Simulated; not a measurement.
The numbers below are computed, except where a source is named.
Fl, 114 electrons, occupied as [Rn] 5f14 6d10 7s2 7p2 (a chosen configuration; the ground configuration is not known). Code: a radial shooting solver on a logarithmic mesh with Libxc functionals. Model: Dirac Kohn-Sham, exchange-only PBE, spin-unpolarised, spherical densities, finite nucleus; open shells are shared between the two j in proportion to 2j + 1; Fermi nuclear charge, rms radius 6.1 fm (estimated from 0.836 A^(1/3) + 0.57 fm).

X-ray form factor f0, the Fourier transform of the density (f0(0) = 114):

sin(theta)/lambda (1/angstrom)  f0 (electrons)
0.05                                   112.313
0.1                                    108.265
0.15                                   103.171
0.2                                     97.722
0.25                                    92.322
0.3                                     87.195
0.4                                     78.064
0.5                                     70.367
0.6                                     63.838
0.8                                     53.429
1                                       45.696
1.25                                    38.690
1.5                                     33.536
2                                       25.767

The calculation behind this needed 0.22 s of wall time on one thread (processor not recorded).
